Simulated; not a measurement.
Dispersion coefficients C6 (hartree bohr^6) between ground-configuration atoms and ions, from the Casimir-Polder integral (3/pi) of alpha_A(iw) alpha_B(iw). Calculated with a radial shooting solver on a logarithmic mesh with Libxc functionals: scalar-relativistic Kohn-Sham, exchange-only LDA, spin-polarised, spherical densities, finite nucleus; open shells are filled with parallel spins first (spin-orbit coupling, left out, can overturn this in heavy ions); Fermi nuclear charge, rms radius of each element as measured or else 0.836 A^(1/3) + 0.57 fm. Response by self-consistent Sternheimer equations with the Hartree and adiabatic exchange-only LDA kernel, the relativistic mass of each level held fixed and spin-orbit coupling left out. For heavy and open-shell atoms this level of theory can miss by tens of per cent.

C6,Zn2+,Li,Os3+,Bk,Ar3+,H
Zn2+,8.552,,,,,
Li,49.58,1260,,,,
Os3+,18.87,116.3,41.92,,,
Bk,94.83,1516,218.8,2096,,
Ar3+,9.045,57.20,20.25,107.5,9.879,
H,7.897,88.52,18.21,140.3,9.042,10.67

Static polarisabilities (bohr^3): Zn2+ ([Ar] 3d10) 3.143, Li ([He] 2s1) 152.4, Os3+ ([Xe] 4f14 5d5) 7.437, Bk ([Rn] 5f9 7s2) 140.1, Ar3+ ([Ne] 3s2 3p3) 3.625, H (1s1) 6.436. The combination rule 2 Ca Cb / ((alpha_b/alpha_a) Ca + (alpha_a/alpha_b) Cb) gives 18.41 for Os3+-H, against 18.21 from the integral.

Time and hardware: 6 timed runs behind this needed 0.07 to 4.1 s of wall time each (median 1.1 s), on one thread (processor not recorded).
